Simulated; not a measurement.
Sn2+, 48 electrons, occupied as [Ar] 3d10 4s2 4p5.5 4d10 5s2 5p0.5 (fractional occupations, a model configuration). Calculated with a radial shooting solver on a logarithmic mesh with Libxc functionals: scalar-relativistic Kohn-Sham, r2SCAN, spin-unpolarised, spherical densities, finite nucleus; meta-GGA in the generalised Kohn-Sham scheme; Fermi nuclear charge, rms radius 4.6519 fm.

Local quantities along the radius. ELF = 1/(1 + alpha^2) is the electron localisation function; alpha = (tau - tau_W)/tau_unif compares the Pauli kinetic energy density with that of the uniform gas; s = |grad rho|/(2 (3 pi^2)^(1/3) rho^(4/3)) is the reduced gradient. tau is taken from the large components.

r (bohr)    ELF    alpha       s
0.001358  0.999  0.02303  0.6692
0.00184   0.999  0.02365  0.5992
0.002474  0.999  0.02510  0.5526
0.003352  0.999  0.02787  0.5230
0.004543  0.999  0.03265  0.5094
0.006158  0.998  0.04096  0.5111
0.008279  0.997  0.05554  0.5279
0.01122   0.993  0.08478  0.5629
0.01521   0.978   0.1488  0.6181
0.02061   0.915   0.3056  0.6887
0.02793   0.673   0.6967  0.7319
0.03755   0.362    1.327  0.6256
0.05089   0.359    1.336  0.3650
0.06897   0.631   0.7643  0.2873
0.09347   0.757   0.5670  0.4037
0.1257    0.563   0.8818  0.5292
0.1703    0.312    1.483  0.3668
0.2308    0.589   0.8353  0.2212
0.3128    0.768   0.5493  0.4288
0.424     0.453    1.099  0.7299
0.57      0.217    1.898  0.3384
0.7725    0.711   0.6369  0.2800
1.047     0.691   0.6693  0.5798
1.419     0.390    1.250  0.8809
1.908     0.275    1.623   1.009
2.586     0.473    1.055   1.385
3.504     0.421    1.172   2.812
4.749     0.037    5.077   7.513
6.436     0.000    49.23   27.08

On this mesh the ELF has minima near r = 0.044, 0.17, 0.49, 1.9 bohr, which separate the shells, and maxima near 0.093 (0.76), 0.31 (0.77), 0.90 (0.75), 3.0 (0.52).

Self-consistent cycle (total energy in hartree, residual of the potential): 1: -6170.730965, 6e+00; 2: -6174.171221, 3e+00; 3: -6175.302856, 7e-01; 4: -6175.385082, 2e-01; 5: -6175.395630, 6e-03; 6: -6175.395736, 3e-03; 7: -6175.395764, 1e-03; 8: -6175.395761, 6e-05; 9: -6175.395761, 1e-05; 10: -6175.395761, 9e-06; 11: -6175.395761, 4e-06.

Cost: the run behind this needed 0.16 s of wall time on one thread (processor not recorded).
